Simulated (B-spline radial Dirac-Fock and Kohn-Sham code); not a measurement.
## U: scattering cross sections and density moments

System: the U atom in the configuration [Rn] 5f3 6d1 7s2.

Input of the calculation (task.json; shells as n, l, electrons):

```json
{"items": [{
  "Z": 92,
  "q": 0,
  "cfg": [[1, 0, 2], [2, 0, 2], [2, 1, 6], [3, 0, 2], [3, 1, 6], [3, 2, 10], [4, 0, 2], [4, 1, 6], [4, 2, 10], [4, 3, 14], [5, 0, 2], [5, 1, 6], [5, 2, 10], [5, 3, 3], [6, 0, 2], [6, 1, 6], [6, 2, 1], [7, 0, 2]],
  "A": 238,
  "rrms": 5.8571,
  "do": ["scatter"],
  "s": [0.0, 0.05, 0.1, 0.15, 0.2, 0.25, 0.3, 0.35, 0.4, 0.45, 0.5, 0.6, 0.7, 0.8, 0.9, 1.0, 1.1, 1.2, 1.4, 1.6, 1.8, 2.0, 2.5, 3.0, 3.5, 4.0, 5.0, 6.0],
  "pz": [0, 0.1, 0.2, 0.3, 0.4, 0.5, 0.6, 0.8, 1.0, 1.2, 1.4, 1.6, 1.8, 2.0, 2.5, 3.0, 4.0, 5.0, 7.0, 10.0, 15.0, 20.0, 30.0, 40.0, 60.0, 100.0],
  "hv_scatter": [1000, 2000, 5000, 8047.8, 10000, 17479.3, 20000, 30000, 50000, 100000, 200000, 500000, 1000000]
}]}
```

Command: `python xray_run.py task.json out`

Model: Dirac-Fock densities. Program: a radial atomic solver.

```
Sum of ⟨r⟩                          : 59.14 bohr
Sum of ⟨r²⟩                         : 109.3 bohr²
Sum of ⟨1/r⟩                        : 786.42 per bohr
Langevin diamagnetic susceptibility : -86.5 × 10⁻⁶ cm³/mol
Lamb shielding (α²/3)Σ⟨1/r⟩         : 13960 ppm
```

Coherent scattering is the Thomson cross section weighted by f₀², without anomalous dispersion; incoherent scattering is Klein-Nishina weighted by S. The Lamb formula is the non-relativistic shielding expression. Electron correlation is left out.

| hν (keV) | coherent (b) | incoherent (b) | incoherent per electron (b) |
| --- | --- | --- | --- |
| 1 | 5361 | 1.748 | 0.0190 |
| 2 | 4856 | 4.152 | 0.0451 |
| 5 | 3492 | 10.25 | 0.111 |
| 8.0478 | 2583 | 14.92 | 0.162 |
| 10 | 2173 | 17.42 | 0.189 |
| 17.4793 | 1246 | 24.51 | 0.266 |
| 20 | 1062 | 26.18 | 0.285 |
| 30 | 626.2 | 30.96 | 0.337 |
| 50 | 303.5 | 35.79 | 0.389 |
| 100 | 99.52 | 37.66 | 0.409 |
| 200 | 29.79 | 34.30 | 0.373 |
| 500 | 5.536 | 25.84 | 0.281 |
| 1000 | 1.464 | 19.20 | 0.209 |

Incoherent scattering overtakes coherent scattering between 100 and 200 keV.
